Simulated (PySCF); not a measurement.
A homologous series of growing length: n-germane amino/cyano. Isolated molecules, 0 K electronic values unless said otherwise. One relaxed conformer stands for each flexible species; it need not be the lowest. Strings in code marks are SMILES.

Computed with PBE0-D4/def2-TZVP // PBE0-D3(BJ)/def2-SVP (PySCF). 

```
n                                     species  HOMO–LUMO gap (eV)
-  ------------------------------------------  ------------------
2                    `N#[C][GeH2][GeH2][NH2]`                7.16
3              `N#[C][GeH2][GeH2][GeH2][NH2]`                6.83
4      `[GeH2]([GeH2][NH2])[GeH2][GeH2][C]#N`                6.51
5  `N#[C][GeH2][GeH2][GeH2][GeH2][GeH2][NH2]`                6.27
```

### Question
Fit the HOMO–LUMO gap to a + b/n by least squares and give the limit of the infinite chain.

### Answer
a = 5.77 eV and b = 2.88 eV, with a largest residual of 0.10 eV. The limit a is a rough one, since such series level off at large n.
